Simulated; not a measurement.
The table gives one normalised radial function P(r) = r R(r) (large component) of Lr64+ in [Kr] 4d3 (r in bohr). Method: Dirac Kohn-Sham, PBE, spin-unpolarised, spherical densities, finite nucleus; open shells fill j = l - 1/2 first; Fermi nuclear charge, rms radius 5.95 fm (estimated from 0.836 A^(1/3) + 0.57 fm); computed with a radial shooting solver on a logarithmic mesh with Libxc functionals.

r,P
0.0006953,0.0003
0.000784,0.0003
0.0008839,0.0004
0.0009966,0.0006
0.001124,0.0007
0.001257,0.0009
0.001417,0.0012
0.001598,0.0015
0.001802,0.0019
0.002031,0.0025
0.00229,0.0032
0.002562,0.0041
0.002888,0.0053
0.003256,0.0070
0.003672,0.0091
0.00414,0.0119
0.00463,0.0154
0.005221,0.0202
0.005886,0.0265
0.006637,0.0349
0.007483,0.0459
0.00837,0.0592
0.009437,0.0778
0.01064,0.1021
0.012,0.1337
0.01353,0.1745
0.01513,0.2229
0.01706,0.2886
0.01923,0.3714
0.02169,0.4748
0.02445,0.6022
0.02757,0.7568
0.03083,0.9277
0.03477,1.1403
0.0392,1.3823
0.0442,1.6497
0.04983,1.9343
0.05574,2.2040
0.06284,2.4809
0.07085,2.7239
0.07989,2.9085
0.09007,3.0102
0.1007,3.0120
0.1136,2.9030
0.1281,2.6793
0.1444,2.3561
0.1628,1.9627
0.1821,1.5675
0.2053,1.1544
0.2315,0.7886
0.261,0.4949
0.2943,0.2824
0.3318,0.1447
0.3712,0.0695
0.4185,0.0278
0.4718,0.0095
0.532,0.0028
0.5998,0.0007
0.6709,0.0001
0.7564,0.0000
0.8529,0.0000

Which n and l does it have? It may be an empty orbital.

Answer. n = 3, l = 2: the number of nodes gives n - l - 1 = 0, the rise at small r points to l (for j = l - 1/2 the large component starts outside the nucleus as r^gamma with gamma = sqrt(l^2 - (Z/c)^2) = 1.85 and the r^(l+1) term takes over further out; the orbital of l - 1 with the same j starts with the same power, but with a larger coefficient, and does not steepen), and the extent must fit the shell. The curve is that of 3d3/2; the two j differ most near the nucleus, where j = l - 1/2 has the larger amplitude, and in heavy atoms j = l - 1/2 is also the more compact. 3d3/2: eigenvalue -8862.8 eV, 0 radial nodes, <r> = 0.114 bohr, 90 % of the charge inside 0.177 bohr.

The run behind this took 0.11 s (wall time) on one thread (processor not recorded).
